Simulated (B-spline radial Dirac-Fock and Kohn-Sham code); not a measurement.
**Magnetic form factor of the 5f shell of Cf**

System: neutral californium, [Rn] 5f10 7s2.

Input file task.json (cfg lists n, l and occupation; rrms is the nuclear radius in fm):

```json
{"items": [{
  "Z": 98,
  "q": 0,
  "cfg": [[1, 0, 2], [2, 0, 2], [2, 1, 6], [3, 0, 2], [3, 1, 6], [3, 2, 10], [4, 0, 2], [4, 1, 6], [4, 2, 10], [4, 3, 14], [5, 0, 2], [5, 1, 6], [5, 2, 10], [5, 3, 10], [6, 0, 2], [6, 1, 6], [7, 0, 2]],
  "A": 251,
  "rrms": 5.8435,
  "do": ["scatter"],
  "s": [0.0, 0.05, 0.1, 0.15, 0.2, 0.25, 0.3, 0.35, 0.4, 0.45, 0.5, 0.6, 0.7, 0.8, 0.9, 1.0, 1.1, 1.2, 1.4, 1.6, 1.8, 2.0, 2.5, 3.0, 3.5, 4.0, 5.0, 6.0],
  "pz": [0, 0.1, 0.2, 0.3, 0.4, 0.5, 0.6, 0.8, 1.0, 1.2, 1.4, 1.6, 1.8, 2.0, 2.5, 3.0, 4.0, 5.0, 7.0, 10.0, 15.0, 20.0, 30.0, 40.0, 60.0, 100.0],
  "hv_scatter": [1000, 2000, 5000, 8047.8, 10000, 17479.3, 20000, 30000, 50000, 100000, 200000, 500000, 1000000]
}]}
```

Command: `python xray_run.py task.json out`

Model: Dirac-Fock orbitals of the configuration average with a finite nucleus. Program: an atomic code on a B-spline grid. ⟨j_K⟩ is the integral of the 5f radial density with the spherical Bessel function j_K(4πsr), s = sin θ/λ.

Hund's rules give S = 2, L = 6, J = 8 for 5f10, so g = 1.250, and the dipole approximation is F = ⟨j0⟩ + C₂⟨j2⟩ with C₂ = (2 − g)/g = 0.600.

| s (Å⁻¹) | ⟨j0⟩ | ⟨j2⟩ | ⟨j4⟩ | ⟨j6⟩ | F (dipole) |
| --- | --- | --- | --- | --- | --- |
| 0 | 1.0000 | 0.0000 | 0.0000 | 0.0000 | 1.0000 |
| 0.05 | 0.9693 | 0.0122 | 0.0001 | 0.0000 | 0.9766 |
| 0.1 | 0.8844 | 0.0446 | 0.0012 | 0.0000 | 0.9112 |
| 0.15 | 0.7635 | 0.0875 | 0.0049 | 0.0003 | 0.8160 |
| 0.2 | 0.6268 | 0.1306 | 0.0124 | 0.0011 | 0.7052 |
| 0.25 | 0.4910 | 0.1668 | 0.0233 | 0.0028 | 0.5911 |
| 0.3 | 0.3671 | 0.1922 | 0.0366 | 0.0058 | 0.4825 |
| 0.35 | 0.2610 | 0.2060 | 0.0509 | 0.0100 | 0.3845 |
| 0.4 | 0.1745 | 0.2090 | 0.0649 | 0.0152 | 0.2999 |
| 0.45 | 0.1072 | 0.2032 | 0.0775 | 0.0212 | 0.2291 |
| 0.5 | 0.0573 | 0.1906 | 0.0880 | 0.0276 | 0.1717 |
| 0.6 | -0.0007 | 0.1537 | 0.1013 | 0.0405 | 0.0915 |
| 0.7 | -0.0204 | 0.1118 | 0.1044 | 0.0516 | 0.0467 |
| 0.8 | -0.0193 | 0.0736 | 0.0990 | 0.0595 | 0.0248 |
| 0.9 | -0.0092 | 0.0430 | 0.0879 | 0.0638 | 0.0166 |
| 1 | 0.0027 | 0.0211 | 0.0738 | 0.0646 | 0.0154 |
| 1.1 | 0.0129 | 0.0070 | 0.0588 | 0.0624 | 0.0172 |
| 1.2 | 0.0200 | -0.0008 | 0.0446 | 0.0579 | 0.0195 |
| 1.4 | 0.0248 | -0.0040 | 0.0216 | 0.0450 | 0.0224 |
| 1.6 | 0.0212 | 0.0004 | 0.0073 | 0.0310 | 0.0215 |

Radial moments of the shell: ⟨r²⟩ = 1.705, ⟨r⁴⟩ = 6.775, ⟨r⁶⟩ = 61.08 in powers of bohr.

Values without a named source are computed, but for edge energies of neutral atoms, which are taken from tables.
